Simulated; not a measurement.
The numbers below are computed, except where a source is named.
Isoelectronic series with 8 electrons, all held in the configuration [He] 2s2 2p4, which need not be the ground one along the series. Code: a radial shooting solver on a logarithmic mesh with Libxc functionals. Model: Dirac Kohn-Sham, BLYP, spin-unpolarised, spherical densities, finite nucleus; open shells are shared between the two j in proportion to 2j + 1; Fermi nuclear charge, rms radius of each element as measured or else 0.836 A^(1/3) + 0.57 fm. Total energies (hartree) and mean radii <r> (bohr):

Zr32+: E (hartree) -2632.26511; 2p3/2 0.1364; 2p1/2 0.1324
Rh37+: E (hartree) -3380.44944; 2p3/2 0.1197; 2p1/2 0.1152
Sn42+: E (hartree) -4230.36362; 2p3/2 0.1065; 2p1/2 0.1016
Cs47+: E (hartree) -5186.0401; 2p3/2 0.09595; 2p1/2 0.09051
Nd52+: E (hartree) -6252.2913; 2p3/2 0.08720; 2p1/2 0.08125
Tb57+: E (hartree) -7434.8295; 2p3/2 0.07986; 2p1/2 0.07338
Yb62+: E (hartree) -8740.4382; 2p3/2 0.07360; 2p1/2 0.06658
Re67+: E (hartree) -10177.4574; 2p3/2 0.06820; 2p1/2 0.06062
Hg72+: E (hartree) -11755.6939; 2p3/2 0.06348; 2p1/2 0.05532
At77+: E (hartree) -13487.2582; 2p3/2 0.05933; 2p1/2 0.05055
Th82+: E (hartree) -15386.3539; 2p3/2 0.05565; 2p1/2 0.04622
Am87+: E (hartree) -17471.9966; 2p3/2 0.05235; 2p1/2 0.04225
Fm92+: E (hartree) -19768.1501; 2p3/2 0.04938; 2p1/2 0.03855
Db97+: E (hartree) -22302.9309; 2p3/2 0.04668; 2p1/2 0.03508
Ds102+: E (hartree) -25114.7462; 2p3/2 0.04423; 2p1/2 0.03179
Mc107+: E (hartree) -28255.4752; 2p3/2 0.04198; 2p1/2 0.02863

Cost: 16 timed runs behind this took 0.04 to 0.05 s of wall time each (median 0.04 s), on one thread (processor not recorded).
